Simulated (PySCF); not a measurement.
**Electron correlation in Hs⁷¹⁺ (hassium, charge +71)**

[Kr] 4d1, 2D determinant. Computed with PySCF 2.14 in an even-tempered Gaussian basis (17 s from 13 bohr⁻², ratio 2.5; 14 p from 17 bohr⁻², ratio 2.5; 8 d from 17 bohr⁻², ratio 2.5; 4 f from 67 bohr⁻², ratio 2.7; 3 g from 100 bohr⁻², ratio 2.7), with the spin-free X2C one-electron Hamiltonian (Gaussian nucleus). Frozen: [Ar] 3d10; 9 electrons correlated; the 35 highest virtual orbitals of each spin left out.

```csv
level,correlation energy (mhartree)
CCSD,-303.25
(T),-0.53
CCSD(T),-303.78
```

Diagnostics: T1 = 0.00018, D1 = 0.0004, largest double amplitude 0.016.

Question: Is a single reference adequate?

Answer: Yes, within this model without spin-orbit coupling: T1 lies below 0.03 and no double amplitude reaches 0.07.

At this charge the one-electron X2C treatment keeps the bare 1/r₁₂, with no two-electron picture change or Breit term. The effect here is smaller than on the frozen 1s shell; and a scalar Hamiltonian misses the large spin-orbit splitting of the p shells, which matters for ns² → np² pairs.

Timing: the PySCF run behind this took 83 s (wall time) on one thread of Arm Neoverse V2. The host was shared with other jobs. Work shared with other runs, such as the integrals, isn't counted.
